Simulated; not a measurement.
Reactions of C₄H₉B (`BC=C(C)C`).

Program: an electronic-structure code. Geometries: PBE0-D4/def2-TZVP. ΔE: electronic, gas phase. CCSD(T)/CBS is the MP2 limit (def2-TZVPP, def2-QZVPP) plus CCSD(T) − MP2 in def2-TZVPP, frozen cores. This one scheme is used for every species, atoms too. For atomizations the MP2-based limit and the directly extrapolated one differ by several kJ/mol either way, and by 10 to 25 for some Ge, Se and Sn compounds, so smaller differences from it don't rank the levels. Double bonds are as drawn, so ΔE can hold a change between cis and trans. DFT in def2-TZVPP. Open shells (•) are unrestricted, without spin–orbit coupling. Spin–orbit coupling would lower the free atoms: a little for B, C. Each species was taken in one conformer, which may not be the lowest.

```json
{"reaction": "`BC=C(C)C` + H₂ → `B/C=C/C` + CH₄", "CCSD(T)/CBS(def2) (kJ/mol)": "-57"}
{"reaction": "`BC=C(C)C` + ethylmethylamine → `BN(C)CC` + isobutene", "CCSD(T)/CBS(def2) (kJ/mol)": "-128"}
{"reaction": "`BC=C(C)C` + `[SiH3]N[SiH3]` → `CN([SiH3])[SiH3]` + `B/C=C/C`", "CCSD(T)/CBS(def2) (kJ/mol)": "52"}
{"reaction": "`BC=C(C)C` + `N[SiH](O)F` → `BN[SiH](O)F` + isobutene", "CCSD(T)/CBS(def2) (kJ/mol)": "?"}
{"reaction": "`BC=C(C)C` → `BC1(C)CC1`", "CCSD(T)/CBS(def2) (kJ/mol)": "41"}
{"reaction": "`BC=C(C)C` + NH₃ → `CC(C)=CN` + BH₃", "CCSD(T)/CBS(def2) (kJ/mol)": "93"}
{"reaction": "`BC=C(C)C` → `B/C=C/C` + `[CH2]` (triplet)", "CCSD(T)/CBS(def2) (kJ/mol)": "?"}
{"reaction": "`BC=C(C)C` → B• + 4 C• + 9 H•", "CCSD(T)/CBS(def2) (kJ/mol)": "5573"}
{"reaction": "`BC=C(C)C` → `B/C(C)=C/C`", "CCSD(T)/CBS(def2) (kJ/mol)": "11"}
{"reaction": "`BC=C(C)C` + `C=CN[SiH3]` → `BN([SiH3])C=C` + isobutene", "CCSD(T)/CBS(def2) (kJ/mol)": "?"}
```

(1) Fill in the missing values. (Estimate.)

Largest T1 diagnostic: 0.014, for B•.

Results:

(1) The program gave: `BC=C(C)C` + `N[SiH](O)F` → `BN[SiH](O)F` + isobutene: -105.7 kJ/mol; `BC=C(C)C` → `B/C=C/C` + `[CH2]` (triplet): +446.2 kJ/mol; `BC=C(C)C` + `C=CN[SiH3]` → `BN([SiH3])C=C` + isobutene: -109.1 kJ/mol.

Wall times of runs on species here (2 to 15 atoms): PBE0-D4/def2-TZVPP single point (19 runs), 0.05 to 10 s each on 2 to 4 threads, plus one NVIDIA H100 GPU for one of the runs; PBE0-D4/def2-TZVP vibrational analysis (16 runs), 0.15 s to 17 min each on 2 to 4 threads, plus one NVIDIA H100 GPU for 2 of the runs. They ran on various AMD EPYC, Arm Neoverse and Intel Xeon processors (where recorded). Some hosts and some GPUs were shared, so the times are rough. The program was a development build.
